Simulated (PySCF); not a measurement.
C4H7ClSi, SMILES [SiH3][C@@H]1C=C(Cl)C1.

Geometry optimised at B3LYP-D3(BJ)/def2-SVP. The structure was generated by enumeration; whether it is a known compound was not checked.

Two levels are set side by side: TDDFT-PBE/def2-SVPD (PySCF) and TDDFT-M06-2X/def2-SVPD (PySCF). Vertical, same geometry. The lowest singlet is HOMO→LUMO+1 82 %, HOMO→LUMO 15 % with PBE and HOMO→LUMO 89 % with the other functional; states are paired by order. Differences are taken from unrounded values.

| quantity | TDDFT-M06-2X | TDDFT-PBE | TDDFT-PBE minus TDDFT-M06-2X |
|---|---|---|---|
| lowest singlet excitation (eV) | 6.34 | 5.66 | -0.68 |
| lowest triplet excitation (TDA) (eV) | 4.37 | 4.02 | -0.35 |
| first bright state (f over 0.05) (eV) | 6.34 | 5.81 | -0.53 |
| its oscillator strength | 0.24 | 0.19 | -0.05 |

A lower first singlet is the usual sign of a functional without exact exchange. Differences between two approximate levels are no errors against the true value.

Rough cost on one machine, each run with all the roots and properties that it gave: TDDFT-M06-2X against TDDFT-PBE about 20 times.
